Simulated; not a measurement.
Results of a calculation; reference values are marked as such.
The francium ion Fr38+, 49 electrons, occupied as [Kr] 4d10 4f3.

Code: a radial shooting solver on a logarithmic mesh with Libxc functionals. Model: scalar-relativistic Kohn-Sham, PBE, spin-unpolarised, spherical densities, point nucleus.

Energy parts (hartree):
| part | energy |
|---|---|
| total | -23430.9384 |
| kinetic | 27122.1333 |
| electron-nucleus | -56076.6743 |
| Hartree | 5889.2081 |
| exchange-correlation | -365.6054 |

Orbitals (lengths in bohr, moments of r in powers of bohr; r(max) is where P^2 peaks):
| orbital | occ. | eigenvalue (hartree) | <r> | r(max) |
|---|---|---|---|---|
| 1s | 2 | -3783.176 | 0.01479 | 0.008941 |
| 2s | 2 | -737.8807 | 0.06218 | 0.05249 |
| 2p | 6 | -632.1076 | 0.05719 | 0.04427 |
| 3s | 2 | -223.7328 | 0.1597 | 0.1480 |
| 3p | 6 | -193.8595 | 0.1626 | 0.1494 |
| 3d | 10 | -166.0394 | 0.1474 | 0.1218 |
| 4s | 2 | -91.44098 | 0.3333 | 0.3227 |
| 4p | 6 | -80.98723 | 0.3507 | 0.3391 |
| 4d | 10 | -70.14328 | 0.3539 | 0.3368 |
| 4f | 3 | -59.28421 | 0.3325 | 0.2833 |

The highest occupied level is 4f at -1613.2 eV. Summed over all electrons, <r^2> = 3.426 bohr^2, which gives a Langevin (diamagnetic) susceptibility term of -2.71 x 10^-6 cm^3/mol.

The calculation behind this needed 0.13 s of wall time on one thread (processor not recorded).
